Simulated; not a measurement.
Reaction (redistribution): `C[N](C)[InH][OH]` + `[Cl][Zn][Br]` → `[OH][InH][Br]` + `C[N](C)[Zn][Cl]`

Program: an electronic-structure code. Geometries: PBE0-D4/def2-TZVP. ΔE: electronic, gas phase. CCSD(T)/CBS is the MP2 limit (def2-TZVPP, def2-QZVPP) plus CCSD(T) − MP2 in def2-TZVPP, frozen cores. Elements past krypton have def2 core potentials. For Br, In outer-core shells are correlated without core-valence functions, which leaves a few kJ/mol of doubt a bond. Scalar relativity is left out up to krypton. One conformer a species, not always the lowest.

`C[N](C)[InH][OH]`:

```xyz
13

C    -0.582   -0.922    0.931
N    -0.056   -0.251   -0.229
C    -0.134   -1.040   -1.427
In    0.696    1.598   -0.122
O     0.524    2.151    1.784
H    -1.642   -1.187    0.799
H    -0.039   -1.859    1.136
H    -0.502   -0.288    1.816
H    -1.174   -1.312   -1.671
H     0.428   -1.982   -1.334
H     0.272   -0.499   -2.286
H     1.356    2.558   -1.358
H     0.854    3.033    1.961
```

`[Cl][Zn][Br]`:

Cartesian coordinates in Å:
```
Cl -0.030 0.559 -2.057
Zn -0.001 0.012 -0.043
Br 0.030 -0.571 2.100
```

`[OH][InH][Br]`:

Cartesian coordinates in Å:
```
O -1.418 -0.334 -0.239
In 0.476 0.126 0.065
Br 1.349 -1.204 1.933
H -1.816 0.157 -0.962
H 1.410 1.255 -0.798
```

`C[N](C)[Zn][Cl]`:

```xyz
11

C     0.324   -1.141    0.632
N    -0.095   -0.016   -0.159
C     0.317    1.243    0.402
Zn   -1.041   -0.166   -1.683
Cl   -2.138   -0.340   -3.456
H    -0.092   -1.100    1.652
H     1.420   -1.183    0.733
H     0.002   -2.087    0.188
H    -0.099    1.395    1.411
H    -0.010    2.084   -0.214
H     1.413    1.310    0.493
```

| species | MP2/def2-SVP energy (Eh) |
| --- | --- |
| `C[N](C)[InH][OH]` | -399.47653 |
| `[Cl][Zn][Br]` | -4809.79361 |
| `[OH][InH][Br]` | -2837.83850 |
| `C[N](C)[Zn][Cl]` | -2371.42547 |

Task: Work out ΔE.

Result: ΔE = (-2837.83850) + (-2371.42547) − (-399.47653) − (-4809.79361) = 0.00617 Eh = +16.2 kJ/mol. CCSD(T)/CBS gives +23.1 kJ/mol.

Task: What do rigid-rotor, harmonic-oscillator terms from PBE0-D4/def2-TZVP frequencies (298.15 K, 1 bar) make of the CCSD(T)/CBS value? (Estimate.)

Result: Computed: ΔZPE = -1.0 kJ/mol, ΔH = +21.7 kJ/mol, ΔS = 19 J/(mol·K), ΔG = +16.2 kJ/mol.

Largest T1 diagnostic among the species: 0.016.

From BLYP to BHLYP (50 % exact exchange), in def2-TZVPP and without D4, ΔE moves by +7.6 kJ/mol. Leaving LDA and LC-ωPBE aside and taking each functional with its dispersion term where it has one, the values, not all of them listed here, spread over 6.8 kJ/mol, from revPBE-D4 to BHLYP-D4.

Wall-clock times of runs on species here (3 to 13 atoms): revPBE-D4/def2-TZVPP single point (4 runs), 0.85 to 2 s each on 2 to 8 threads, plus one NVIDIA H100 GPU for one of the runs; PBE0-D4/def2-TZVPP single point (4 runs), 1.6 to 3.1 s each on 2 to 8 threads, plus one NVIDIA H100 GPU for one of the runs; MP2/def2-QZVPP single point (2 runs), 3.2 to 10 s each on 2 threads, plus one NVIDIA H100 GPU for one of the runs; PBE0-D4/def2-TZVP vibrational analysis (4 runs), 23 s to 1.9 min each on 2 to 8 threads, plus one NVIDIA H100 GPU for one of the runs. They ran on AMD EPYC 7R13 or Arm Neoverse V2 (where recorded). Some hosts and some GPUs were shared with other jobs. The program was a development build.
